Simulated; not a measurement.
`[CH3][Ge]([OH])([F])[F]` + H₂ → `[CH3][GeH]([OH])[F]` + H–F  (hydrogenolysis of a Ge–F bond)

Computed with an electronic-structure code on PBE0-D4/def2-TZVP structures; ΔE is electronic, products minus reactants. CCSD(T)/CBS is the MP2 limit (def2-TZVPP, def2-QZVPP) plus CCSD(T) − MP2 in def2-TZVPP, frozen cores. This one scheme is used for every species. For Ge outer-core shells are correlated without core-valence functions, which leaves a few kJ/mol of doubt a bond. Scalar relativity is left out up to krypton. One conformer a species, not always the lowest.

| species | SCS-MP2/def2-TZVPP energy (Eh) |
| --- | --- |
| `[CH3][Ge]([OH])([F])[F]` | -2390.71532 |
| H₂ | -1.17094 |
| `[CH3][GeH]([OH])[F]` | -2291.53043 |
| H–F | -100.33020 |

Q: Work out ΔE.

A: ΔE = (-2291.53043) + (-100.33020) − (-2390.71532) − (-1.17094) = 0.02563 Eh = +67.3 kJ/mol. CCSD(T)/CBS gives +60.1 kJ/mol.

Q: What do rigid-rotor, harmonic-oscillator terms from PBE0-D4/def2-TZVP frequencies (298.15 K, 1 bar) make of the CCSD(T)/CBS value? (Best estimate.)

A: the program gave: ΔZPE = +12.6 kJ/mol, ΔH = +70.0 kJ/mol, ΔS = 20 J/(mol·K), ΔG = +64.1 kJ/mol.

Largest T1 diagnostic among the species: 0.012.

Leaving LDA and LC-ωPBE aside and taking each functional with its dispersion term where it has one, the values, not all of them listed here, spread over 14.1 kJ/mol, from HSE06-D4 to r2SCAN-D4. LDA lies −3.1 kJ/mol from PBE without D4. At CCSD(T), def2-SVP lies +8.8 kJ/mol from the extrapolated value and def2-TZVPP +3.8 kJ/mol.

Wall-clock times of runs on species here (2 to 9 atoms): CCSD(T)/def2-QZVPP single point (2 runs), 0.15 to 0.75 s each on 2 threads; CCSD(T)/def2-SVP single point (4 runs), 0.1 to 7 s each on 2 to 4 threads; PBE0-D4/def2-TZVP relaxation (4 runs), 0.15 to 28 s each on 2 to 4 threads; CCSD(T)/def2-TZVPP single point (4 runs), 0.1 s to 2.4 min each on 2 to 4 threads. The processor was Arm Neoverse V1 (where recorded). Some hosts were shared, and the program was a development build.
